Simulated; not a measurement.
cis-Ni(NH3)2(tfac)2 (C10H14F6N2NiO4). Charge 0, multiplicity 3. Geometry PBE-D4/def2-SVP; atoms count from 1.

```xyz
37

Ni    0.5972    0.1721    1.0691
N     1.5306   -1.2093    2.3357
H     2.5481   -1.1708    2.1859
H     1.2125   -2.1253    1.9911
H     1.3439   -1.1806    3.3461
N     0.9025    1.9151    2.2003
H     1.7705    2.0891    2.7227
H     0.1117    1.9575    2.8591
H     0.7784    2.6951    1.5409
O     0.0805   -1.4043   -0.1228
C    -1.1340   -1.6823   -0.3791
C    -1.3907   -2.4706   -1.6457
C    -2.2546   -1.2794    0.4057
C    -2.1706   -0.4863    1.5580
C    -3.4657   -0.1806    2.3351
F    -3.3825   -0.6774    3.5935
F    -4.5758   -0.7034    1.7658
F    -3.6489    1.1548    2.4389
O    -1.1426    0.0398    2.0949
H    -0.5246   -3.1220   -1.8684
H    -1.4894   -1.7436   -2.4802
H    -2.3218   -3.0667   -1.6011
H    -3.2508   -1.6092    0.0877
O     2.3901    0.2896    0.1222
C     2.5014    0.5336   -1.1210
C     3.8371    0.1958   -1.7536
C     1.4717    1.0597   -1.9526
C     0.1877    1.4054   -1.5013
C    -0.8521    1.8519   -2.5494
F    -1.7838    0.8739   -2.7061
F    -0.3194    2.0982   -3.7701
F    -1.4968    2.9661   -2.1517
O    -0.2854    1.3665   -0.3230
H     3.8725   -0.8963   -1.9554
H     4.6559    0.4222   -1.0434
H     4.0076    0.7270   -2.7086
H     1.6892    1.1945   -3.0191
```

Single mean-field runs in def2-TZVP are fitted with def2-universal-jkfit.

Question: Estimate the Mulliken populations of the heavy atoms from the PBE0/def2-TZVP orbitals of the program.

Answer: 
| atom | charge (e) | spin (α − β) | d electrons |
| --- | --- | --- | --- |
| Ni1 | 0.57 | 1.68 | 8.39 |
| N2 | -0.60 | 0.06 | – |
| N6 | -0.61 | 0.06 | – |
| O10 | -0.43 | 0.05 | – |
| C11 | 0.37 | 0.00 | – |
| C12 | -0.40 | 0.00 | – |
| C13 | -0.39 | 0.00 | – |
| C14 | 0.27 | 0.00 | – |
| C15 | 0.43 | 0.01 | – |
| F16 | -0.16 | 0.00 | – |
| F17 | -0.17 | 0.00 | – |
| F18 | -0.16 | 0.00 | – |
| O19 | -0.44 | 0.05 | – |
| O24 | -0.43 | 0.05 | – |
| C25 | 0.39 | 0.00 | – |
| C26 | -0.41 | 0.00 | – |
| C27 | -0.40 | 0.00 | – |
| C28 | 0.24 | 0.00 | – |
| C29 | 0.45 | 0.01 | – |
| F30 | -0.16 | 0.00 | – |
| F31 | -0.17 | 0.00 | – |
| F32 | -0.15 | 0.00 | – |
| O33 | -0.42 | 0.04 | – |
Mulliken values depend strongly on the basis.

Question: Where does the spin sit?

Answer: Summed by element: Ni 1.68, N 0.12, H -0.01, O 0.19, C 0.02, F 0.00, of 2 unpaired in all. Largest on single atoms: Ni1 1.68, N2 0.06, N6 0.06.

Question: And the Mayer bond orders between heavy atoms (over 0.3)?

Answer: Ni1–N2 0.41 (2.09 Å); Ni1–N6 0.41 (2.10 Å); Ni1–O10 0.35 (2.04 Å); Ni1–O19 0.37 (2.02 Å); Ni1–O24 0.38 (2.03 Å); Ni1–O33 0.35 (2.04 Å); O10–C11 1.56 (1.27 Å); C11–C12 0.99 (1.51 Å); C11–C13 1.23 (1.43 Å); C13–C14 1.41 (1.40 Å); C14–C15 1.02 (1.54 Å); C14–O19 1.49 (1.27 Å); C15–F16 1.14 (1.36 Å); C15–F17 1.14 (1.35 Å); C15–F18 1.16 (1.35 Å); O24–C25 1.55 (1.27 Å); C25–C26 0.98 (1.52 Å); C25–C27 1.25 (1.42 Å); C27–C28 1.40 (1.40 Å); C28–C29 1.02 (1.54 Å); C28–O33 1.52 (1.27 Å); C29–F30 1.13 (1.36 Å); C29–F31 1.13 (1.35 Å); C29–F32 1.16 (1.35 Å).
